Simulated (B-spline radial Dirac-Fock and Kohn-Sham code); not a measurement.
Form factor and incoherent scattering function of Fm⁸⁴⁺

System: fermium as Fm⁸⁴⁺, configuration [Ne] 3s2 3p4.

Calculated with an atomic code on a B-spline grid, using relativistic Hartree-Fock (Dirac-Fock) wave functions, averaged over the configuration. f₀ is the Fourier transform of the spherical electron density, S the Waller-Hartree incoherent function, and s = sin θ/λ. The electron scattering factor follows from the Mott-Bethe formula f_e = 0.023934 Å⁻¹·(Z − f₀)/s².

```
s (Å⁻¹)      f₀       S  f_e (Å)
      0  16.000   0.000        –
   0.05  15.998   0.003  804.205
   0.07  15.995   0.006  410.320
   0.09  15.992   0.009  248.227
   0.11  15.988   0.014  166.176
   0.13  15.984   0.020  118.985
   0.17  15.973   0.033   69.589
   0.21  15.958   0.051   45.611
   0.26  15.936   0.078   29.763
   0.33  15.897   0.125   18.484
   0.42  15.833   0.201   11.420
   0.52  15.746   0.305    7.458
   0.65  15.606   0.471    4.781
   0.82  15.381   0.735    3.012
   1.03  15.043   1.123    1.917
   1.29  14.543   1.679    1.229
   1.62  13.809   2.462    0.786
   2.03  12.798   3.480    0.506
   2.55  11.468   4.726    0.326
    3.2   9.905   6.091    0.211
   4.01   8.305   7.453    0.136
   5.04   6.877   8.763    0.088
   6.32   5.736  10.001    0.056
```

f₀ starts at the number of electrons, 16, and has fallen to half at s ≈ 4.23 Å⁻¹. The sum of ⟨r²⟩ over the electrons is 0.1293 bohr². For an ion f_e diverges as s goes to zero, because of the net charge.
